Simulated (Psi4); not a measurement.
The Psi4 input:
```
memory 2 GB

molecule {
-1 1
C     1.24912922   -0.00081785   -0.14395728
C    -0.04376143    0.37678916    0.12723292
H     1.49612271   -0.99599889   -0.49512334
H     2.08355553    0.68163225   -0.01861477
H    -0.16401581    1.41218838    0.47686311
C    -1.20905778   -0.34420025    0.02745271
H    -2.17283379    0.08706025    0.27818432
H    -1.22068872   -1.37550835   -0.30567940
}

set {
  basis aug-cc-pvdz
}

energy('omp2')
print_variables()
```

Problem. What does this run give for the MP2 correlation energy, number of basis functions, nuclear repulsion energy, total energy?

Solution. 
```yaml
MP2 correlation energy: -0.4599 Eh
number_of_basis_functions: 114
nuclear_repulsion_energy: 64.9433 Eh
total_energy: -116.903516 Ha
```

A gas-phase anion may not be bound at this level; its values then depend on the basis.

Problem. Roughly what does it cost on one core?

Solution. very roughly 10 core-seconds.
